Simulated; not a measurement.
Two isomers of C2H9FSi2: A = `CC(F)[SiH2][SiH3]`, B = `C[SiH2][SiH](C)F`.

Computed with an electronic-structure code on PBE0-D4/def2-TZVP structures; ΔE is electronic, products minus reactants. CBS: MP2 limit from def2 TZ/QZ plus the TZ coupled-cluster correction, frozen cores. DFT in def2-TZVPP. B3LYP here is the variant with VWN-RPA as its local correlation; programs differ in this. One conformer a species, not always the lowest.

Which is lower in electronic energy at CCSD(T)/CBS, and by how much? (Best estimate.)

The program gave: B, by 64.9 kcal/mol.

Give E(B) − E(A) in kcal/mol with PBE0-D4, B3LYP, CCSD/def2-TZVPP, r2SCAN-D4, B3LYP-D4, CCSD(T)/def2-TZVPP, B2PLYP. (An estimate is asked.)

The calculation gave: PBE0-D4 -62.4, B3LYP -62.9, CCSD/def2-TZVPP -63.9, r2SCAN-D4 -64.0, B3LYP-D4 -62.8, CCSD(T)/def2-TZVPP -63.5, B2PLYP -64.4. None reverses the order clearly.

Largest T1 diagnostic: 0.012.

From PBE to PBE0 (25 % exact exchange), in def2-TZVPP and without D4, E(B) − E(A) moves by −1.8 kcal/mol.

Wall-clock times of runs on species here (14 atoms): PBE0-D4/def2-TZVPP single point (2 runs), 1.9 to 3.5 s each; CCSD(T)/def2-TZVPP single point (2 runs), 4.3 to 12 min each. They ran on 4 threads of AMD EPYC 9R45 or Arm Neoverse V2. The hosts were shared with other jobs. The program was a development build.
